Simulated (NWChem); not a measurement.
```tsv
	SMILES	formula	geometry optimised at
A	[CH3][Al]([F])[F]	CH3AlF2	PBE0/def2-SVP
B	[O]=[Zr]=[O]	ZrO2	PBE0/def2-SVP
C	[O]=[Nb]([Cl])([Cl])[Cl]	NbOCl3	PBE0/def2-SVP
D	[I][Tl]	TlI	PBE0/def2-SVP
```

Task: Rank by dipole moment, lowest first, as NWChem gives it at B3LYP/def2-SVP; def2 core potentials past Kr.

Result: C (1.13 D), A (2.27 D), D (4.37 D), B (7.62 D)
